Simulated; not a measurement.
The numbers below are computed, except where a source is named.
Kinetic energies: the exact non-interacting value of the Kohn-Sham orbitals and orbital-free approximations, as 100 (|E| - |E exact|)/|E exact|, negative where the magnitude is too small. Species: Am+ [Rn] 5f7 7s1; P [Ne] 3s2 3p3. Code: a radial shooting solver on a logarithmic mesh with Libxc functionals. Model: non-relativistic Kohn-Sham, PBE, spin-polarised, spherical densities, point nucleus. Every spin shell is full or empty, so the densities are truly spherical. Functionals are evaluated on that one density, not self-consistently.

[
 {"functional": "exact (hartree)", "Am+": "27694.8", "P": "340.654"},
 {"functional": "Thomas-Fermi", "Am+": "-4.35", "P": "-7.37"},
 {"functional": "von Weizsacker", "Am+": "-66.59", "P": "-38.08"},
 {"functional": "TF + vW", "Am+": "+29.06", "P": "+54.55"},
 {"functional": "TF + vW/9", "Am+": "-0.64", "P": "-0.49"},
 {"functional": "TF + vW/5", "Am+": "+2.33", "P": "+5.02"},
 {"functional": "APBEK", "Am+": "+0.06", "P": "+0.33"},
 {"functional": "Perdew 92", "Am+": "-0.63", "P": "-0.48"},
 {"functional": "Pearson", "Am+": "-0.77", "P": "-1.59"},
 {"functional": "LKT", "Am+": "+14.93", "P": "+31.39"},
 {"functional": "PG1", "Am+": "+11.62", "P": "+25.48"},
 {"functional": "DePristo-Kress", "Am+": "-0.19", "P": "+0.08"},
 {"functional": "Ernzerhof", "Am+": "-0.45", "P": "+0.16"}
]

Time and hardware: of two timed runs behind this, the shorter took 0.12 s of wall time and the longer 0.28 s, on one thread (processor not recorded).
